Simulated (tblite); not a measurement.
Parent: `[CH3:1][O:2][CH2:3][SiH:4]1[CH2:5][O:6][CH2:7]1` with C1–O2–C3–Si4 -179°, O2–C3–Si4–C5 -88°, C4H10O2Si.

Computed geometry: GFN2-xTB, gas phase. One conformer each, not checked by frequencies here.

```json
{"coordinate of the parent": "C1–O2", "value": "1.404 Å"}
{"coordinate of the parent": "O2–C3", "value": "1.414 Å"}
{"coordinate of the parent": "C3–Si4", "value": "1.904 Å"}
{"coordinate of the parent": "Si4–C5", "value": "1.923 Å"}
{"coordinate of the parent": "C5–O6", "value": "1.436 Å"}
{"coordinate of the parent": "O6–C7", "value": "1.434 Å"}
{"coordinate of the parent": "Si4–C7", "value": "1.924 Å"}
{"coordinate of the parent": "C1–O2–C3", "value": "113.3°"}
{"coordinate of the parent": "O2–C3–Si4", "value": "104.1°"}
{"coordinate of the parent": "C3–Si4–C5", "value": "119.3°"}
{"coordinate of the parent": "C3–Si4–C7", "value": "119.0°"}
{"coordinate of the parent": "C5–Si4–C7", "value": "71.5°"}
{"coordinate of the parent": "Si4–C5–O6", "value": "92.4°"}
{"coordinate of the parent": "C5–O6–C7", "value": "103.2°"}
{"coordinate of the parent": "Si4–C7–O6", "value": "92.3°"}
```

Problem. How does the shared frame change in `[SiH3:1][O:2][CH2:3][SiH:4]1[CH2:5][O:6][CH2:7]1` with Si1–O2–C3–Si4 173°, O2–C3–Si4–C5 -171°, C3H10O2Si2? Atoms pair as O2 = O2, C3 = C3, Si4 = Si4, C5 = C7, O6 = O6, C7 = C5 (parent first).

Solution. 
```
   parent   relative  value in the relative  change
    O2–C3      O2–C3                1.411 Å  -0.003
   C3–Si4     C3–Si4                1.904 Å   0.000
   Si4–C5     Si4–C7                1.922 Å  -0.001
    C5–O6      C7–O6                1.436 Å   0.000
    O6–C7      O6–C5                1.434 Å   0.000
   Si4–C7     Si4–C5                1.923 Å  -0.001
O2–C3–Si4  O2–C3–Si4                 104.1°     0.0
C3–Si4–C5  C3–Si4–C7                 119.1°    -0.2
C3–Si4–C7  C3–Si4–C5                 120.1°    +1.1
C5–Si4–C7  C7–Si4–C5                  71.6°    +0.1
Si4–C5–O6  Si4–C7–O6                  92.3°    -0.1
 C5–O6–C7   C7–O6–C5                 103.2°     0.0
Si4–C7–O6  Si4–C5–O6                  92.3°     0.0
```

No shared bond changes by more than 0.004 Å. Bonds of the relative outside the shared frame: Si1–O2 1.623 Å. Point group C1 → C1.

Of two timed runs behind this (GFN2-xTB geometry optimisation; inputs of 17 atoms), the shorter took 1.9 s of wall time and the longer 2.1 s, on one thread of Intel Xeon at 2.5 GHz. The hosts were shared with other jobs, which can slow a run.
